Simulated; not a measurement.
Program: an electronic-structure code. Geometries: PBE0-D4/def2-TZVP. ΔE: electronic, gas phase. CCSD(T)/CBS is the MP2 limit (def2-TZVPP, def2-QZVPP) plus CCSD(T) − MP2 in def2-TZVPP, frozen cores. DFT in def2-TZVPP. def2 core potentials past Kr. For Sn outer-core shells are correlated without core-valence functions, which leaves a few kJ/mol of doubt a bond. Each species was taken in one conformer, which may not be the lowest.

Reaction (cleavage of the Si–Sn bond): `C[SiH2][SnH2][SH]` + `OB[SiH3]` → `C[SiH2]OB[SiH3]` + `[SH][SnH3]`

`C[SiH2][SnH2][SH]`:

Z-matrix (Å, degrees):
```
C
Si 1 1.872
H 1 1.092 2 110.2
H 1 1.092 2 110.8 3 120.2
H 1 1.092 2 110.8 3 -119.6
Sn 2 2.564 1 109.4 3 54.4
H 2 1.490 1 110.9 3 -63.4
H 2 1.490 1 111.5 3 176.3
S 6 2.423 2 106.1 1 -52.6
H 6 1.708 2 114.4 1 60.0
H 6 1.711 2 115.3 1 -172.5
H 9 1.343 6 93.8 2 -58.6
```

`OB[SiH3]`:

```xyz
8

O     1.006   -0.340    1.494
B     0.216   -0.695    0.458
Si   -0.462    0.731   -0.812
H     1.280   -1.081    2.043
H    -0.070   -1.858    0.309
H    -1.954    0.718   -0.828
H    -0.011    0.420   -2.200
H    -0.007    2.105   -0.466
```

`C[SiH2]OB[SiH3]`:

Cartesian coordinates in Å:
```
C -1.811 1.688 0.099
Si -0.472 1.297 -1.127
O 0.476 0.013 -0.645
B 0.488 -0.792 0.432
Si 1.871 -2.271 0.603
H -1.397 1.961 1.072
H -2.487 0.842 0.239
H -2.399 2.534 -0.267
H 0.447 2.449 -1.302
H -1.045 0.918 -2.443
H -0.336 -0.627 1.302
H 2.815 -2.346 -0.545
H 2.665 -2.076 1.851
H 1.185 -3.590 0.732
```

`[SH][SnH3]`:

Cartesian coordinates in Å:
```
S 0.386 1.354 1.219
Sn 0.054 -0.556 -0.205
H -0.421 2.148 0.497
H 0.564 -0.180 -1.789
H -1.597 -0.985 -0.205
H 1.014 -1.780 0.483
```

```csv
species,ωB97M-V energy (Eh)
`C[SiH2][SnH2][SH]`,-944.83315
`OB[SiH3]`,-392.57372
`C[SiH2]OB[SiH3]`,-722.60533
`[SH][SnH3]`,-614.82440
```

Work out ΔE.

ΔE = (-722.60533) + (-614.82440) − (-944.83315) − (-392.57372) = -0.02286 Eh = -14.3 kcal/mol. CCSD(T)/CBS gives -13.0 kcal/mol.

Largest T1 diagnostic among the species: 0.014.

From PBE to PBE0 (25 % exact exchange), in def2-TZVPP and without D4, ΔE moves by −1.7 kcal/mol. In def2-TZVPP, CCSD(T) changes the Hartree–Fock value by +6.0 kcal/mol (the triples alone add +0.8 kcal/mol) and MP2 changes it by +6.3 kcal/mol.

Wall times of runs on species here (6 to 14 atoms): PBE0-D4/def2-TZVPP single point (4 runs), 1 to 4.6 s each; B97M-V/def2-TZVPP single point (3 runs), 2.5 to 9.5 s each; wB97M-V/def2-TZVPP single point (4 runs), 3.6 to 17 s each; PBE0-D4/def2-TZVP relaxation (4 runs), 5.5 to 75 s each; PBE0-D4/def2-TZVP vibrational analysis (3 runs), 25 s to 2.9 min each; CCSD(T)/def2-TZVPP single point (4 runs), 7 s to 10 min each. They ran on 2 to 4 threads of Arm Neoverse V1 or Arm Neoverse V2 (where recorded). Some hosts were shared, and the program was a development build.
